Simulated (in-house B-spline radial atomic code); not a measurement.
Mn⁷⁺. Computed with a B-spline radial atomic code. Model: all-electron spherical atom, spin shells full or empty, radial basis limit, no spin-orbit coupling: exact exchange with a local potential (Slater, KLI or optimised effective potential, whose far tail is KLI's), no correlation.

Exchange potential has not reached -1/r at the last radius.

The run also made RPA and GW results, which its time includes.

The Slater potential averages the orbital exchange potentials with the orbital densities as weights, KLI adds orbital constants, and the optimised effective potential minimises the exact-exchange energy among local potentials. So their energies lie above Hartree-Fock in the order OEP, KLI, Slater. All fall off as −1/r, unlike LDA and GGA exchange.

Command:
```bash
python run_gw.py task.json out
```
Settings (nuclear radius in fm, other lengths in bohr, energies in hartree):
```
Z                      25
electrons              18
configuration          [Ne] 3s2 3p6
hamiltonian            x2c
method                 kli
lmax                   9
rms_radius             3.7057
spin_polarised         False
box_radius             8.41
intervals              98
```

Time taken, with all properties: 3.9 s on 1 thread of Intel(R) Xeon(R) Platinum 8259CL CPU @ 2.50GHz (Skylake/Cascade Lake) (shared host).

Given: hamiltonian one-electron scalar X2C; mean-field start exchange-only KLI.

Computed: energy above Hartree-Fock 8.3818 millihartree.

| radius (bohr) | r times exchange potential (hartree bohr) |
| --- | --- |
| 0.002 | -0.041783 |
| 0.00242 | -0.0505 |
| 0.00293 | -0.061038 |
| 0.00355 | -0.073777 |
| 0.00429 | -0.088862 |
| 0.0052 | -0.10721 |
| 0.00629 | -0.12885 |
| 0.00761 | -0.15451 |
| 0.00921 | -0.18471 |
| 0.0112 | -0.22077 |
| 0.0135 | -0.26021 |
| 0.0163 | -0.30479 |
| 0.0198 | -0.35507 |
| 0.0239 | -0.40625 |
| 0.029 | -0.45869 |
| 0.0351 | -0.50634 |
| 0.0425 | -0.54495 |
| 0.0514 | -0.56914 |
| 0.0622 | -0.57675 |
| 0.0753 | -0.57491 |
| 0.0911 | -0.59015 |
| 0.11 | -0.65525 |
| 0.134 | ? |
| 0.162 | -0.9076 |
| 0.196 | -1.0183 |
| 0.237 | -1.0796 |
| 0.287 | -1.0674 |
| 0.347 | ? |
| 0.42 | -0.84701 |
| 0.508 | -0.92187 |
| 0.615 | -1.1361 |
| 0.744 | -1.3048 |
| 0.901 | -1.3847 |
| 1.09 | -1.3776 |
| 1.32 | -1.3129 |
| 1.6 | -1.2288 |
| 1.93 | -1.1539 |

Question: What belongs in the row 0.134?

Answer: r times exchange potential (hartree bohr): -0.77627.

Question: What belongs in the row 0.347?

Answer: r times exchange potential (hartree bohr): -0.96875.

| occupied | level (hartree) | Hartree-Fock level (hartree) |
| --- | --- | --- |
| 1s | -241.98 | -247.82 |
| 2s | -33.439 | -35.012 |
| 2p | ? | ? |
| 3s | -8.3983 | -8.6991 |
| 3p | -7.1914 | -7.196 |

Question: What belongs in the row 2p?

Answer: level (hartree): -29.271; Hartree-Fock level (hartree): -30.353.

```tsv
empty	level (hartree)
3d	-5.3223
4s	-3.5552
4p	-3.1615
4d	?
4f	-2.1518
```

Question: What belongs in the row 4d?

Answer: level (hartree): -2.5767.

The highest level, 3p, differs from Hartree-Fock by +0.13 eV and the deepest, 1s, by +159 eV: a local potential can match the highest level but can't give each shell its own exchange.
